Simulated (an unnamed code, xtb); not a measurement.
One start, two levels: Cl2H6Si3, drawn as [SiH3][Si]([SiH3])(Cl)Cl.

```xyz
11

Si     0.6811    -1.1738     1.2807
Si     0.1338     1.3600    -1.2705
Cl    -1.7475    -1.6304    -1.2443
Cl    -2.3110     0.7029     1.1939
Si    -0.8535    -0.1950    -0.0106
H      0.0355    -2.1995     2.1130
H      1.3083    -0.1602     2.1415
H      1.7041    -1.7987     0.4293
H      1.1590     0.7241    -2.1108
H     -0.8733     2.0080    -2.1234
H      0.7634     2.3625    -0.3987
```
Charge 0, spin multiplicity 1.

With GFN2-xTB (xtb) the first stationary point (minimum) lies 7.04 kcal/mol below the start; the intended bonds are there; point group C2v.

Task: What does PBE0/def2-TZVP, restricted in the unnamed code give from the same start?

Result: The same connectivity: the first stationary point (minimum) lies 4.90 kcal/mol below the start; the intended bonds are there; point group C2v.
Bonds (Å): Si1–Si5 2.343, Si1–H6 1.485, Si1–H7 1.487, Si1–H8 1.487, Si2–Si5 2.343, Si2–H9 1.487, Si2–H10 1.485, Si2–H11 1.487, Cl3–Si5 2.066, Cl4–Si5 2.066; angles (°): Si5–Si1–H6 109.1, Si5–Si1–H7 109.2, Si5–Si1–H8 109.2, H6–Si1–H7 109.9, H6–Si1–H8 109.9, H7–Si1–H8 109.4, Si5–Si2–H9 109.2, Si5–Si2–H10 109.1, Si5–Si2–H11 109.2, H9–Si2–H10 109.9, H9–Si2–H11 109.4, H10–Si2–H11 109.9, Si1–Si5–Si2 117.2, Si1–Si5–Cl3 107.8 (the first ones only). PBE0: Another start of this set ends 1.26 kcal/mol lower at this level ([SiH3][SiH2][SiH](Cl)Cl; C1). Bonds are judged by distance (1.2 times the sum of covalent radii, 1.32 for bridging hydrogen, 1.5 where pieces are held stiffly; atoms across a flat four-ring of two O, N, S or halogen bridges, and doubly bridged s-block atoms, are not joined).
